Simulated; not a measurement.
Question: Ac LXVI, 24 electrons, occupied as [Ar] 3d6. Calculated with a radial shooting solver on a logarithmic mesh with Libxc functionals: scalar-relativistic Kohn-Sham, LB94 model potential, spin-polarised, spherical densities, finite nucleus; open shells are filled with parallel spins first (spin-orbit coupling, left out, can overturn this in heavy ions); Fermi nuclear charge, rms radius 5.6697 fm. Some entries of the table are withheld. Estimate them.

orbital  occ.  eigenvalue (Ry)  <r> (bohr)
1s down     1        -8231.357     0.01431
1s up       1        -8231.302     0.01431
2s up       1        -1793.838     0.05988
2s down     1        -1793.733     0.05985
2p up       3              (1)     0.05523
2p down     3              (2)     0.05519
3s up       1        -671.4337         (3)
3s down     1        -669.4142         (4)
3p up       3        -605.4039      0.1516
3p down     3        -603.4314      0.1518
3d up       5        -551.1646      0.1360
3d down     1        -549.1994      0.1360

Answer: 
(1) 2p up eigenvalue (Ry): -1562.177
(2) 2p down eigenvalue (Ry): -1562.123
(3) 3s up <r> (bohr): 0.1500
(4) 3s down <r> (bohr): 0.1501

Run time: the calculation behind this took 0.15 s on one thread (processor not recorded).
